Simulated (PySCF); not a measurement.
C2H9BO, singlet, at a GFN2-xTB geometry. Base run: CAMB3LYP/6-31G, TDA (PySCF).

Here is a job for PySCF.
```python
from pyscf import gto, scf, dft, tdscf

mol = gto.M(
    atom='''
B    -0.389516    0.183008    0.319771
H    -1.311940    0.146074    1.061091
C     1.032120    0.539500    1.007670
H     1.247574   -0.074605    1.884703
H     1.036144    1.570952    1.350598
H     1.877206    0.439465    0.323605
C    -0.653922    0.912084   -1.094237
H    -0.868847    1.967442   -0.946677
H    -1.508625    0.490392   -1.620919
H     0.204099    0.861443   -1.767337
O    -0.207817   -1.476083   -0.129082
H     0.330903   -1.823775    0.590219
H     0.334417   -1.393265   -0.922080
''',
    basis='6-31g',
    charge=0,
    spin=0,
    verbose=4,
)

mf = dft.RKS(mol)
mf.xc = 'camb3lyp'
mf.kernel()
td = mf.TDA()
td.nstates = 5
td.kernel()
td.analyze()
```

The base run was repeated with changes; each row names its change, and settings that it needs were set with it.

```csv
change,first excitation (eV),oscillator strength of the first,second (eV),core-seconds (rough)
base,7.21,0.004,7.41,40
functional = blyp,…,0.005,…,20
conv_tol = 1e-3,7.21,0.004,7.41,30
functional = lc_wpbe,8.11,0.002,8.38,40
functional = wb97x,…,0.003,…,40
nstates = 15,7.21,0.004,7.41,40
functional = pbe0,…,0.005,…,20
response = full linear response,7.20,0.003,7.40,80
functional = pbe,5.79,0.005,5.90,20
nstates = 2,7.21,0.004,7.41,30
```

### Question
What belongs in the gaps?

### Answer

- functional = blyp, first excitation (eV): 5.65
- functional = blyp, second (eV): 5.73
- functional = wb97x, first excitation (eV): 7.84
- functional = wb97x, second (eV): 8.07
- functional = pbe0, first excitation (eV): 6.90
- functional = pbe0, second (eV): 7.05

An iterative solver can miss low states, so a row lists the states that it found.
